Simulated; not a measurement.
The mendelevium anion Md- inside a hard spherical wall (all orbitals vanish at R), configuration held at [Rn] 5f14 7s2 and not refilled when levels cross. All-electron calculation, scalar-relativistic Kohn-Sham, PBE, spin-polarised, spherical densities, finite nucleus; Fermi nuclear charge, rms radius 5.89 fm (estimated from 0.836 A^(1/3) + 0.57 fm). Program: a radial shooting solver on a logarithmic mesh with Libxc functionals. Eigenvalues in eV for spin up, with the zero of energy where the potential of the charges vanishes at infinity; a dash marks a level that is unbound or too diffuse for the functional's potential to be trusted. A positive occupied level is held by the wall or, in an anion where self-interaction has pushed it up, behind a barrier. The pressure on the wall is -dE/dV.

R (bohr),E (hartree),kinetic (hartree),e(6s),e(6p),e(7s),"e(7p, empty)",e(5f),"e(6d, empty)",pressure (GPa)
12,-35608.4200,43749.695,-52.344,-16.691,1.179,-,4.121,-,0.0541
8,-35608.3732,43749.881,-50.512,-14.895,2.692,5.861,5.929,6.838,1.13
7,-35608.3290,43750.043,-49.521,-13.938,3.734,7.697,6.908,8.177,2.93
6,-35608.2367,43750.371,-48.048,-12.545,5.578,10.906,8.372,10.170,8.74
4,-35607.3566,43753.740,-40.999,-6.117,18.361,31.732,15.660,20.047,172
3.5,-35606.4792,43757.311,-36.524,-1.888,28.583,46.975,20.534,26.558,484
2.5,-35599.1432,43786.136,-13.925,22.956,93.168,132.29,46.346,63.098,6450

Run times: 7 timed runs behind this took 0.44 to 1.4 s of wall time each (median 0.5 s), on one thread (processor not recorded).
